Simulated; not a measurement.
Start from `SB[CH2][GaH2]` and change one atom or group to get `BCBS`.

PBE0-D4/def2-TZVP geometries, multiplicity 1. Each molecule was computed in one conformer, which needn't be the lowest. `SB[CH2][GaH2]` holds a close contact that its SMILES doesn't draw: Ga···S 2.64 Å.

Scalar relativity is left out up to krypton.

```
                                      property  `SB[CH2][GaH2]`
           LUMO energy (B3LYP/def2-TZVPP) / eV            -1.20
            LUMO energy (PBE0/def2-TZVPP) / eV            -1.02
size of the dipole moment (PBE/def2-TZVPP) / D             0.59
             HOMO energy (PBE/def2-TZVPP) / eV            -6.47
          HOMO–LUMO gap (PBE0/def2-TZVPP) / eV             6.51
         HOMO energy (ωB97M-V/def2-TZVPP) / eV            -9.63
```

**Question.** Give the same properties after the change, and the shifts. (Best estimate.)

**Answer.** The calculation gave: 
| property | `BCBS` | shift |
| --- | --- | --- |
| LUMO energy (B3LYP/def2-TZVPP) / eV | -2.08 | -0.88 |
| LUMO energy (PBE0/def2-TZVPP) / eV | -1.89 | -0.87 |
| size of the dipole moment (PBE/def2-TZVPP) / D | 1.27 | 0.68 |
| HOMO energy (PBE/def2-TZVPP) / eV | -7.06 | -0.59 |
| HOMO–LUMO gap (PBE0/def2-TZVPP) / eV | 6.31 | -0.20 |
| HOMO energy (ωB97M-V/def2-TZVPP) / eV | -10.37 | -0.74 |

With PBE0 the HOMO falls by 0.66 eV and the LUMO falls by 0.87 eV, so the gap narrows by about 0.21 eV. PBE moves the HOMO by -0.59 eV and ωB97M-V by -0.74 eV. Dipoles are sizes alone; their direction can turn.

Positive LUMOs are unbound, so they and the gaps depend on the basis.

B3LYP here is the variant with VWN-RPA as its local correlation; programs differ in this.

Wall times of runs on species here (10 atoms): PBE0-D4/def2-TZVPP single point (2 runs), 2 to 9.6 s each; B97M-V/def2-TZVPP single point (2 runs), 4.7 to 24 s each; wB97M-V/def2-TZVPP single point (2 runs), 7 to 32 s each; PBE0-D4/def2-TZVP relaxation (2 runs), 21 s to 5.3 min each; PBE0-D4/def2-TZVP vibrational analysis (2 runs), 88 s to 5.5 min each. They ran on 2 to 4 threads of Intel Xeon Platinum 8488C or Intel Xeon at 2.5 GHz. The hosts were shared, and the program was a development build.
